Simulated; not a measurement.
Pulling on the Cd1–I3 bond in CdFI (SMILES [F][Cd][I]) (multiplicity 1 held, fragments rigid). Energies count from the point at 2.584 Å.
Geometry at that point (charge 0, multiplicity 1):
```xyz
3

Cd     0.000     0.000    -1.085
F      0.000     0.000    -3.039
I      0.000     0.000     1.499
```

R- and RO- levels are restricted; in cc, def2 and unpolarised 6-31G sets they are followed outwards from rest. U- levels take the lowest unrestricted solution at each point, which mixes spins at long bonds. Active spaces are followed from a long bond inwards. Of the coupled-cluster curves, these end over 12 kcal/mol above U-CCSD(T), on another limit or by the restricted method's failure: R-CCSD/def2-SVP. Curves can end on different states.

Frozen-core correlation. Filled d and f shells under p-block atoms count as core.

The values were computed with an electronic-structure code (Gaussian basis) for Hartree–Fock, density functionals and correlated methods. Each number belongs to the level named beside it. In def2 rows elements past Kr take small-core potentials, without spin–orbit coupling.

Energies in kcal/mol.

| R (Å) | U-SCS-MP2/def2-SVP | R-CCSD/def2-SVP | R-CCSD(T)/def2-SVP | FIC-NEVPT4(SD) on CASSCF(6,4)/def2-SVP | FIC-MRCISD on CASSCF(6,4)/def2-SVP | FIC-MRCISD+Q on CASSCF(6,4)/def2-SVP |
|---|---|---|---|---|---|---|
| 2.067 | 72.9 | 74.0 | 73.8 | 73.8 | 74.8 | 74.3 |
| 2.326 | 12.6 | 13.0 | 12.9 | 13.1 | 13.5 | 13.2 |
| 2.584 | 0.0 | 0.0 | 0.0 | 0.0 | 0.0 | 0.0 |
| 2.843 | 6.2 | 5.9 | 5.8 | 5.5 | 5.3 | 5.6 |
| 3.101 | 18.9 | 18.3 | 18.0 | 16.8 | 17.0 | 17.8 |
| 3.489 | 43.4 | 38.3 | 37.3 | 36.6 | 35.7 | 37.0 |
| 3.876 | 59.4 | 54.8 | 52.4 | 51.3 | 50.2 | 51.8 |
| 4.522 | 67.0 | 72.2 | 63.6 | 64.1 | 62.6 | 64.4 |
| 5.168 | 68.5 | 80.1 | 60.4 | 67.4 | 66.0 | 67.9 |
| 5.944 | 68.8 | 83.8 | 52.1 | 68.0 | 66.8 | 68.7 |
| 6.977 | 68.9 | 85.4 | 46.4 | 68.5 | 66.7 | 68.3 |
| 8.269 | 68.9 | 86.0 | 45.0 | 68.5 | 66.7 | 68.3 |

Doubts at one or more of the structures used: a spin-contaminated determinant (U-SCS-MP2/def2-SVP); a restricted determinant that unrestricted orbitals would lower (R-CCSD/def2-SVP, R-CCSD(T)/def2-SVP); other coupled-cluster roots lie near (R-CCSD/def2-SVP, R-CCSD(T)/def2-SVP); T1 above 0.05 (R-CCSD/def2-SVP, R-CCSD(T)/def2-SVP); active orbitals that take no part (FIC-NEVPT4(SD) on CASSCF(6,4)/def2-SVP, FIC-MRCISD on CASSCF(6,4)/def2-SVP, FIC-MRCISD+Q on CASSCF(6,4)/def2-SVP).

The program is an electronic-structure code.
